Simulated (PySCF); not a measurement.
Order these species by their calculated properties.

All species are isolated and taken at one optimised geometry, non-relativistic unless stated. Electronic properties by PySCF.

Dipoles, sizes and rotational constants follow the conformer. The torsions of the flexible species, by atom-mapped SMILES:
- `[CH3:1][C@H:2]([NH:3][SiH2:4][SH:5])[CH:6]1[CH2:7][CH2:8]1`: C1–C2–N3–Si4 89°, C2–N3–Si4–S5 177°, C1–C2–C6–C7 -157°, H–S5–Si4–N3 -53°
- `[CH2:1]=[C:2]([CH2:3][N:4]([CH3:5])[CH3:6])[S:7][SiH3:8]`: C1–C2–C3–N4 -134°, C2–C3–N4–C5 -173°, C1–C2–S7–Si8 172°
- `[CH3:1]/[N:2]=[CH:3]/[C:4]1([Si@H:5]([F:6])[NH:7][SiH3:8])[CH2:9][CH2:10]1`: N2–C3–C4–Si5 -171°, C3–C4–Si5–F6 176°, C4–Si5–N7–Si8 168°
- `[CH:1]#[C:2][CH2:3][SiH2:4][O:5][SiH2:6][O:7][SiH3:8]`: C2–C3–Si4–O5 180°, C3–Si4–O5–Si6 -53°, Si4–O5–Si6–O7 -5°, O5–Si6–O7–Si8 2°
- `[CH3:1][NH:2][CH2:3][C@@H:4]([SiH3:5])[Si@@H:6]([F:7])[CH2:8][C:9]#[N:10]`: C1–N2–C3–C4 -164°, N2–C3–C4–Si5 35°, C3–C4–Si6–F7 -60°, C4–Si6–C8–C9 36°
- `[CH2:1][C:2](=[CH2:3])[C:4]1=[CH:5][C@@H:6]1[CH:7]=[CH2:8]`: C1–C2–C4–C5 -1°, C5–C6–C7–C8 151°
- `[SiH3:1][O:2][C:3]1=[CH:4][CH2:5][CH:6]=[CH:7]/[C:8]1=[CH:9]\[Cl:10]`: Si1–O2–C3–C4 -49°
- `[CH3:1][O:2][SiH2:3][c:4]1[cH:5][cH:6][cH:7][c:8]([Cl:9])[cH:10]1`: C1–O2–Si3–C4 180°, O2–Si3–C4–C5 0°

The conformers of `C[C@@H]1C[C@H](F)CC[C@H]1F` and `CCC1C[C@@H](F)[C@H](F)C1` aren't listed.

(1) Rank by HOMO–LUMO gap, highest first (PBE0/pcSseg-1 at GFN2-xTB geometries).
A. `C=C(CN(C)C)S[SiH3]`
B. `[C@H]1(F)[C@@H](C[C@H](F)CC1)C`
C. `C/N=C/C1([Si@H](F)N[SiH3])CC1`
D. `C[C@H](N[SiH2]S)C1CC1`

(2) Give the two extremes of that set in kcal/mol.

(3) Rank by dipole moment, lowest first (PBE0/pcSseg-1 at GFN2-xTB geometries).
A. `C/N=C/C1([Si@H](F)N[SiH3])CC1`
B. `C#CC[SiH2]O[SiH2]O[SiH3]`
C. `CNC[C@@H]([SiH3])[Si@@H](F)CC#N`
D. `C[C@H](N[SiH2]S)C1CC1`
E. `N(C)(CC(S[SiH3])=C)C`

(4) By how much do the two ends of that ranking differ?

(5) Rank by smallest rotational constant, lowest first (GFN2-xTB).
A. `C/N=C/C1([Si@H](F)N[SiH3])CC1`
B. `[CH2]C(=C)C1=C[C@@H]1C=C` [radical]
C. `C(CN(C)C)(=C)S[SiH3]`
D. `N([C@@H](C)C1CC1)[SiH2]S`

(6) Give the two extremes of that set in cm⁻¹.

(7) Rank by HOMO energy, highest first (PBE0/pcSseg-1 at GFN2-xTB geometries).
A. `C#CC[SiH2]O[SiH2]O[SiH3]`
B. `CCC1C[C@H]([C@@H](C1)F)F`
C. `O([SiH3])C1=CCC=C/C1=C\Cl`
D. `CO[SiH2]c1cccc(Cl)c1`

(8) By how much do the two ends of that ranking differ?

Answers

(1) B (9.88 eV), D (7.43 eV), C (6.96 eV), A (6.34 eV).

(2) `C=C(CN(C)C)S[SiH3]`: 146 kcal/mol; `C[C@@H]1C[C@H](F)CC[C@H]1F`: 228 kcal/mol.

(3) B (0.55 D), C (1.67 D), A (2.25 D), D (2.64 D), E (4.08 D).

(4) By 3.53 D, between `C=C(CN(C)C)S[SiH3]` and `C#CC[SiH2]O[SiH2]O[SiH3]`.

(5) A (0.422 GHz), D (0.551 GHz), C (0.913 GHz), B (1.030 GHz).

(6) `C/N=C/C1([Si@H](F)N[SiH3])CC1`: 0.0141 cm⁻¹; `[CH2]C(=C)C1=C[C@@H]1C=C` [doublet state]: 0.0344 cm⁻¹.

(7) C (-6.13 eV), D (-7.15 eV), A (-7.52 eV), B (-8.81 eV).

(8) By 2.68 eV, between `[SiH3]OC1=CCC=C/C1=C\Cl` and `CCC1C[C@@H](F)[C@H](F)C1`.

Cost: 10 timed runs behind this (inputs of 17 to 23 atoms) took 43 s to 2.4 min of wall time each (median 77 s), on one thread of Arm Neoverse N1 or Arm Neoverse V2. The hosts were shared with other jobs, which can slow a run.
